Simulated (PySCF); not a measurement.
Computed structure and properties of Eu(CN)3

System: Eu(CN)3 (singlet in the valence; each metal's 4f electrons, 6 of them, lie in its core potential, out of spins and levels); start: template (D3h). Method: PySCF 2.14.0, RKS PBE0, Eu lcecp-1-SVP with ECP52, C def2-SVP, N def2-SVP; non-relativistic Hamiltonian with scalar-relativistic core potentials where named; density fitting; no spin-orbit coupling.

Input of the relaxation:

```python
mol = gto.M(atom='''
Eu    -0.00000    -0.00000     0.00000
C      2.47474    -0.00001    -0.00000
N      3.64475    -0.00001    -0.00000
C     -1.23736     2.14320     0.00000
N     -1.82236     3.15645     0.00000
C     -1.23738    -2.14319     0.00000
N     -1.82239    -3.15644     0.00000''',
    basis={'Eu': 'lcecp-1-SVP', 'C': 'def2-SVP', 'N': 'def2-SVP'},
    ecp={'Eu': 'lcecp-1-SVP'},
    charge=0, spin=0)
mf = dft.RKS(mol, xc='PBE0')
mf.grids.atom_grid = (50, 194)  # f atoms: unpruned, at least (60, 302)
mf = mf.density_fit()  # fitting sets: Eu AutoAux, C def2-universal-JKFIT, N def2-universal-JKFIT
mf.conv_tol = 1e-08; mf.max_cycle = 55
mf.kernel(dm0)  # dm0: converged density of the start geometry
# quasi-Newton relaxation in Cartesian coordinates to a largest gradient under 0.00045 Eh/bohr, steps kept in the point group
```

Run from Python with OMP_NUM_THREADS=2; the lines above give its settings. Where DIIS fails, smearing, a level shift and second-order steps follow.
It took 43 s on 2 threads of Arm Neoverse N1, on a shared host, from the converged density of the start.

Course of the relaxation:

| step | energy above end (eV) | largest force component within the symmetry (eV/Å) |
| --- | --- | --- |
| 0 | 0.1322 | 0.484 |
| 1 | 0.0434 | 0.647 |
| 2 | 0.0086 | 0.833 |
| 3 | 0.0008 | 0.253 |
| 4 | 0.0000 | 0.022 |
| 5 | 0.0000 | 0.003 |

Relaxed geometry (D3h):

```xyz
7

Eu    0.0000    0.0000    0.0000
C     2.3835    0.0000    0.0000
N     3.5502    0.0000    0.0000
C    -1.1917    2.0642    0.0000
N    -1.7751    3.0746    0.0000
C    -1.1918   -2.0642    0.0000
N    -1.7751   -3.0746    0.0000
```

```json
{"contact": "Eu1–C2 (CN)", "Å": "2.383"}
{"contact": "Eu1–C4 (CN)", "Å": "2.383"}
{"contact": "Eu1–C6 (CN)", "Å": "2.383"}
```

On the finer grid (75, 302):

```yaml
HOMO: -9.77 eV
LUMO: -3.74 eV
Dipole_about_the_centre_of_mass: 0.00 D
Set_of_Mulliken_populations_of_Eu1_outside_the_core_potential: s 2.25, p 6.22, d 1.05, f 0.04
D3_BJ_dispersion_energy_not_in_the_energies: -0.151 eV
```

```json
{"atom": "Eu1", "Mulliken (e)": "1.44", "Löwdin (e)": "0.90", "spin (e)": "0.00"}
{"atom": "C2", "Mulliken (e)": "-0.39", "Löwdin (e)": "-0.28", "spin (e)": "0.00"}
{"atom": "N3", "Mulliken (e)": "-0.09", "Löwdin (e)": "-0.02", "spin (e)": "0.00"}
{"atom": "C4", "Mulliken (e)": "-0.39", "Löwdin (e)": "-0.28", "spin (e)": "0.00"}
{"atom": "N5", "Mulliken (e)": "-0.09", "Löwdin (e)": "-0.02", "spin (e)": "0.00"}
{"atom": "C6", "Mulliken (e)": "-0.39", "Löwdin (e)": "-0.28", "spin (e)": "0.00"}
{"atom": "N7", "Mulliken (e)": "-0.09", "Löwdin (e)": "-0.02", "spin (e)": "0.00"}
```

The 4f levels lie in the core potential and are missing. Their spin isn't counted.

On the grid (50, 194), as all that follows. Harmonic modes: a minimum within the noise of the softest modes; lowest -23 cm⁻¹ (negative: unstable), highest 2283 cm⁻¹, zero-point energy 0.554 eV.

Taking off one CN (charge -1, singlet; the rest: singlet) in vacuum, both parts rigid, costs 8.77 eV; the small basis without counterpoise inflates it. Most of it is the attraction of opposite charges; other ways to part are cheaper, and one spin state was tried for the rest.

Rigid scan of CN along the line from its metal:

(distance to C2 (Å), energy (eV)): (2.08, 0.683), (2.18, 0.268), (2.28, 0.059), (2.38, 0.000), (2.48, 0.047), (2.58, 0.168), (2.78, 0.547), (3.08, 1.253), (3.48, 2.184), (3.98, 3.148)

One start shape was tried, so this needn't be the lowest isomer.

An lcecp potential fixes the number of 4f electrons, so in runs with it no electron can move into or out of that shell.
